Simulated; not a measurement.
Calculated with an electronic-structure code (gas phase, PBE0-D4/def2-TZVP geometries, no zero-point term in ΔE). CCSD(T)/CBS is the MP2 limit (def2-TZVPP, def2-QZVPP) plus CCSD(T) − MP2 in def2-TZVPP, frozen cores. This one scheme is used for every species. Functionals use def2-TZVPP. Each species was taken in one conformer, which may not be the lowest.

Consider the ligand exchange at a B–N bond: `BN1B[SiH2]1` + `C=CS` → `BSC=C` + `B1N[SiH2]1`.

`BN1B[SiH2]1`:

Z-matrix (Å, degrees):
```
Si
N 1 1.781
B 1 1.927 2 44.3
H 1 1.483 2 114.3 3 115.1
H 1 1.483 2 114.3 3 -115.1
B 2 1.423 1 149.1 3 179.9
H 3 1.187 1 163.2 2 -179.9
H 6 1.197 2 119.9 1 -0.0
H 6 1.198 2 118.7 1 180.0
```

`C=CS`:

Cartesian coordinates in Å:
```
C 0.723 -0.474 0.745
C 0.069 0.157 -0.222
S -1.674 0.145 -0.381
H 0.213 -1.044 1.513
H 1.804 -0.431 0.789
H 0.603 0.721 -0.978
H -1.738 0.926 -1.467
```

`BSC=C`:

```xyz
9

B    -1.535   -1.260   -0.707
S    -0.920   -0.353    0.664
C     0.557    0.396    0.080
C     1.314    1.166    0.849
H    -0.952   -1.264   -1.747
H    -2.550   -1.857   -0.524
H     0.806    0.185   -0.955
H     1.060    1.373    1.882
H     2.219    1.613    0.457
```

`B1N[SiH2]1`:

```xyz
7

B    -0.212   -0.287    1.089
N    -0.828    0.300    0.006
Si    0.789   -0.104   -0.549
H    -0.509   -0.554    2.207
H    -1.727    0.700   -0.212
H     1.640    1.060   -0.906
H     0.847   -1.116   -1.635
```

Task: Is it downhill or uphill in electronic energy at CCSD(T)/CBS, and by how much? (Best estimate.)

Result: The calculation gave: Downhill: ΔE = -0.21 eV.

Task: What do these levels give: revPBE-D4, r2SCAN-D4, B97M-V, r2SCAN0-D4, ωB97X-V, ωB97M-V, r2SCAN, r2SCAN0, LC-ωPBE, RPA@PBE/def2-TZVPP, MP2/def2-QZVPP, MP2/CBS(def2)? (An estimate is asked.)

Result: The calculation gave: revPBE-D4 -0.28, r2SCAN-D4 -0.26, B97M-V -0.26, r2SCAN0-D4 -0.23, ωB97X-V -0.19, ωB97M-V -0.20, r2SCAN -0.27, r2SCAN0 -0.23, LC-ωPBE -0.23, RPA@PBE/def2-TZVPP -0.18, MP2/def2-QZVPP -0.22, MP2/CBS(def2) -0.23 eV.

Largest T1 diagnostic among the species: 0.014.

Leaving LDA and LC-ωPBE aside and taking each functional with its dispersion term where it has one, the values, not all of them listed here, spread over 0.19 eV, from PBE-D4 to BHLYP-D4. LDA lies −0.04 eV from PBE without D4. In def2-TZVPP, CCSD(T) changes the Hartree–Fock value by −0.23 eV (the triples alone add −0.04 eV) and MP2 changes it by −0.24 eV. From BLYP to BHLYP (50 % exact exchange), in def2-TZVPP and without D4, ΔE moves by +0.08 eV.

Wall-clock times of runs on species here (7 to 9 atoms): revPBE-D4/def2-TZVPP single point (4 runs), 0.55 to 2.7 s each on 2 to 4 threads; PBE0-D4/def2-TZVPP single point (4 runs), 0.75 to 3.3 s each on 2 to 4 threads; r2SCAN0-D4/def2-TZVPP single point (4 runs), 1.1 to 6 s each on 2 to 4 threads; B97M-V/def2-TZVPP single point (4 runs), 1.8 to 11 s each on 2 to 4 threads; MP2/def2-QZVPP single point (3 runs), 8.5 to 20 s each on 2 threads; CCSD(T)/def2-QZVPP single point, 5.6 min on 4 threads. They ran on various AMD EPYC, Arm Neoverse and Intel Xeon processors. The hosts were shared with other jobs. The program was a development build.
